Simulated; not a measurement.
Consider the ligand exchange at a B–C bond: `BC(=O)O` + `NCS` → `BNCS` + `O=CO`.

Program: an electronic-structure code. Geometries: PBE0-D4/def2-TZVP. ΔE: electronic, gas phase. CBS: MP2 limit from def2 TZ/QZ plus the TZ coupled-cluster correction, frozen cores. This one scheme is used for every species. DFT in def2-TZVPP. B3LYP here is the variant with VWN-RPA as its local correlation; programs differ in this. HSE06 is defined as in plane-wave codes. Each species was taken in one conformer, which may not be the lowest.

`BC(=O)O`:

Cartesian coordinates in Å:
```
B 0.541 -0.500 -0.871
C -0.244 0.051 0.358
O -0.813 -0.808 0.995
O -0.280 1.345 0.670
H 1.657 -0.884 -0.716
H -0.034 -0.643 -1.904
H -0.826 1.438 1.467
```

`NCS`:

Z-matrix (Å, degrees):
```
C
S 1 1.811
N 1 1.444 2 112.7
H 1 1.097 2 107.3 3 -128.3
H 1 1.092 2 104.7 3 117.9
H 2 1.342 1 96.7 3 83.9
H 3 1.012 1 111.0 2 -65.0
H 3 1.014 1 110.4 2 175.5
```

`BNCS`:

Z-matrix (Å, degrees):
```
C
N 1 1.434
S 1 1.820 2 115.2
H 1 1.090 2 108.4 3 -117.6
H 1 1.091 2 111.6 3 123.5
B 2 1.387 1 126.2 3 112.2
H 2 1.009 1 114.0 3 -65.4
H 3 1.342 1 96.8 2 80.7
H 6 1.198 2 118.6 1 1.0
H 6 1.195 2 118.8 1 -179.5
```

`O=CO`:

```xyz
5

O     1.014    0.869    0.001
C    -0.087    0.408    0.002
O    -0.375   -0.895   -0.003
H    -1.017    0.994    0.006
H     0.466   -1.376   -0.006
```

```
             level  ΔE (kJ/mol)  difference from CCSD(T)/CBS
         revPBE-D4       -151.4                          4.5
          B3LYP-D4       -158.0                         -2.1
           ωB97X-V       -154.9                          1.0
            B2PLYP       -158.4                         -2.5
              BLYP       -153.1                          2.8
             B3LYP       -156.3                         -0.4
             HSE06       -156.0                         -0.1
             BHLYP       -157.8                         -1.9
         CAM-B3LYP       -159.7                         -3.8
           LC-ωPBE       -157.1                         -1.2
RPA@PBE/def2-TZVPP       -158.3                         -2.4
       HF/def2-SVP       -162.0                         -6.1
     CCSD/def2-SVP       -176.2                        -20.3
    MP2/def2-TZVPP       -163.7                         -7.8
      HF/CBS(def2)       -151.7                          4.2
    CCSD/CBS(def2)       -154.9                          1.0
       CCSD(T)/CBS       -155.9                            0
```

Largest T1 diagnostic among the species: 0.019.

In def2-TZVPP, CCSD(T) changes the Hartree–Fock value by −7.5 kJ/mol (the triples alone add −1.1 kJ/mol) and MP2 changes it by −11.5 kJ/mol. Leaving LDA and LC-ωPBE aside and taking each functional with its dispersion term where it has one, the values, not all of them listed here, spread over 9.4 kJ/mol, from CAM-B3LYP-D4 to revPBE-D4. LDA lies −10.5 kJ/mol from PBE without D4. At CCSD(T), def2-SVP lies −21.9 kJ/mol from the extrapolated value and def2-TZVPP −3.8 kJ/mol.

CCSD(T)/CBS has its own doubt, a few kJ/mol and more with outer-core shells, so smaller differences from it don't rank the levels.

Wall-clock times of runs on species here (5 to 10 atoms): revPBE-D4/def2-TZVPP single point (4 runs), 1.1 to 3 s each; PBE-D4/def2-TZVPP single point (4 runs), 1.4 to 4 s each; PBE0-D4/def2-TZVPP single point (4 runs), 1.6 to 4.1 s each; B3LYP-D4/def2-TZVPP single point (4 runs), 2 to 6.5 s each; PBE0-D4/def2-TZVP relaxation (4 runs), 11 to 46 s each; PBE0-D4/def2-TZVP vibrational analysis (4 runs), 51 s to 2.9 min each. They ran on 2 threads of various AMD EPYC, Arm Neoverse and Intel Xeon processors. The hosts were shared, so the times are rough. The program was a development build.
